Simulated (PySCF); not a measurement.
**[Yb(CN)2]+ at several levels of theory**

Computed with PySCF 2.14.0 (density fitting, no spin-orbit coupling) at the geometry relaxed with PBE0:

```xyz
5
[Yb(CN)2]+ (singlet in the valence; each metal's 4f electrons, 13 of them, lie in its core potential, out of spins and levels)
Yb    0.0000    0.0000   -0.5420
C     1.8221    0.0000    0.6999
N     2.8282    0.0000    1.2927
C    -1.8221    0.0000    0.6999
N    -2.8282    0.0000    1.2927
```

```
level                                                 basis    state  HOMO (eV)  gap (eV)  charge on Yb1 (e)  population of f-type functions on Yb1 (polarisation alone where 4f lies in the core)  dipole about the centre of mass (D)  largest force component (eV/Å)
 PBE0     Yb lcecp-1-SVP with ECP59, C def2-SVP, N def2-SVP  singlet     -14.33      5.40               1.56                                                                                  0.02                                 7.75                            0.02
M06-L                                              the same  singlet     -12.89      4.07               1.65                                                                                  0.02                                 7.82                            0.61
 PBE0  Yb lcecp-1-TZVP with ECP59, C def2-TZVP, N def2-TZVP  singlet     -14.29      5.38               1.84                                                                                  0.02                                 7.86                            0.79
```

In the lcecp rows the 4f levels are missing from HOMO and gap, and the state counts the valence alone.

Charges are Mulliken's, which hang on the basis. The relaxation used the grid (50, 194), these runs (75, 302) or, all-electron (x2c bases, spin-free X2C Hamiltonian), (99, 590).

Question: What does PBE with Yb lcecp-1-SVP with ECP59, C def2-SVP, N def2-SVP give here?

Answer: state singlet, HOMO (eV) -12.66, gap (eV) 2.99, charge on Yb1 (e) 1.40, population of f-type functions on Yb1 (polarisation alone where 4f lies in the core) 0.02, dipole about the centre of mass (D) 7.07, largest force component (eV/Å) 1.48. Time: 3.8 s on 2 threads of Arm Neoverse V2, with other jobs on the host, from an already converged density.

In the first row's basis the gap widens with exact exchange: 3.0 to 4.1 eV for PBE, M06-L (none); 5.4 eV for PBE0 (a fixed share).

An lcecp potential fixes the number of 4f electrons, so in runs with it no electron can move into or out of that shell.
